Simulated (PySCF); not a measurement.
# Simulated absorption spectrum

(Me2Al-mu-NCS)2, C6H12Al2N2S2.
Bonds: Al1–C2, Al1–C3, Al1–N4, Al1–N10, N4–C5, N4–Al7, C5–S6, Al7–C8, Al7–C9, Al7–N10, N10–C11, C11–S12. Hydrogens: H13, H14, H15 on C2; H16, H17, H18 on C3; H19, H20, H21 on C8; H22, H23, H24 on C9.

Computed with TDDFT B3LYP/def2-SVPD, vertical, gas phase, core orbitals frozen in the response (PySCF 2.14.0, density-fitted response routines). Geometry: PBE0-D3(BJ)/def2-SVP, one conformer, isolated molecule.

Broadening: Gaussians 0.25 eV wide at half height, area fixed by f = 4.319×10⁻⁹ ∫ε dν̃. The cross-section is σ = 3.8235×10⁻²¹ ε cm², given in Mb (10⁻¹⁸ cm²). The width is an assumption, not a result. The curve ends short of the highest state used, and states not computed would add to its high-energy end.

(λ (nm), σ (Mb)): (238.8, 3.81), (241.3, 6.43), (243.9, 9.19), (246.4, 10.41), (248.9, 9.50), (251.5, 6.92), (254.0, 4.16), (256.5, 2.07), (259.1, 0.83), (261.6, 0.29), (264.1, 0.09), (266.7, 0.02), (269.2, 0.00), (271.7, 0.00), (274.3, 0.00), (276.8, 0.00), (279.3, 0.00), (281.9, 0.00), (284.4, 0.00), (286.9, 0.00), (289.4, 0.00), (292.0, 0.00), (294.5, 0.00), (297.0, 0.00), (299.6, 0.00), (302.1, 0.00), (304.6, 0.00), (307.2, 0.00), (309.7, 0.00), (312.2, 0.00)

**Question.** Where are the band maxima, and which computed states make them?

**Answer.** 247 nm (5.03 eV), ε about 2700, made up of S4 (95%) (ε in L mol⁻¹ cm⁻¹; maxima over ε = 5, shares over 10%). The states used: S1 4.35 eV (f 0.0000); S2 4.47 eV (f 0.0000); S3 4.93 eV (f 0.0000); S4 5.02 eV (f 0.024); S5 5.09 eV (f 0.0000); S6 5.10 eV (f 0.0000); S7 5.14 eV (f 0.0023); S8 5.34 eV (f 0.0000); S9 5.42 eV (f 0.0000); S10 5.47 eV (f 0.0002); S11 5.52 eV (f 0.055); S12 5.61 eV (f 0.0000); S13 5.77 eV (f 0.0043); S14 5.77 eV (f 0.0000); S15 5.79 eV (f 0.015).

**Question.** What would ε be at 5.03 eV, the highest of these maxima, with half the width (0.125 eV)?

**Answer.** About 5170 L mol⁻¹ cm⁻¹ against 2720, a factor of about 1.9; a lone state at its own centre would give exactly 2.

**Question.** Coming from long wavelengths, where does ε first pass 100 L mol⁻¹ cm⁻¹?

**Answer.** At about 261 nm (4.75 eV), 0.41 eV above S1.

**Question.** On this curve, what absorbance would a 10⁻³ mol/L sample give at 254 nm over a 1 cm path?

**Answer.** 254 nm is 4.881 eV, where ε is about 1100 L mol⁻¹ cm⁻¹, so A = ε c l ≈ 1.1 (Beer–Lambert, with the gas-phase spectrum and the assumed width).

Run time: the TDDFT B3LYP/def2-SVPD run behind this (24 atoms in its input) took 79 s (wall time) on 2 threads of Intel Xeon 6975P-C, with a peak memory of 2.2 GiB. The host was shared, so the time is rough.
